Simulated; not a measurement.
CH5F2NOSi can be A, `CO[Si](N)(F)F`, or B, `N[SiH](F)OCF`.

Gas-phase electronic energies from the program, PBE0-D4/def2-TZVP geometries. CCSD(T)/CBS is the MP2 limit (def2-TZVPP, def2-QZVPP) plus CCSD(T) − MP2 in def2-TZVPP, frozen cores. Functionals use def2-TZVPP. B3LYP here is the variant with VWN-RPA as its local correlation; programs differ in this. One conformer a species, not always the lowest.

**Question.** Which isomer does CCSD(T)/CBS put lower? Give the gap. (Estimate.)

**Answer.** The program gave: A, by 210.7 kJ/mol.

**Question.** Give E(B) − E(A) in kJ/mol with r2SCAN-D4, HF/def2-TZVPP, MP2/def2-TZVPP, B3LYP-D4, PBE-D4, B2PLYP, CCSD(T)/def2-TZVPP. (An estimate is asked.)

**Answer.** The calculation gave: r2SCAN-D4 204.4, HF/def2-TZVPP 209.7, MP2/def2-TZVPP 213.0, B3LYP-D4 202.2, PBE-D4 190.4, B2PLYP 205.6, CCSD(T)/def2-TZVPP 206.4. None reverses the order clearly.

Largest T1 diagnostic: 0.011.

From PBE to PBE0 (25 % exact exchange), in def2-TZVPP and without D4, E(B) − E(A) moves by +8.3 kJ/mol.

Wall-clock times of runs on species here (11 atoms): PBE-D4/def2-TZVPP single point (2 runs), 2.6 to 2.8 s each; CCSD(T)/def2-TZVPP single point (2 runs), 5.3 to 5.8 min each. They ran on 4 threads of Arm Neoverse V1 or Arm Neoverse V2. The hosts were shared, and the program was a development build.
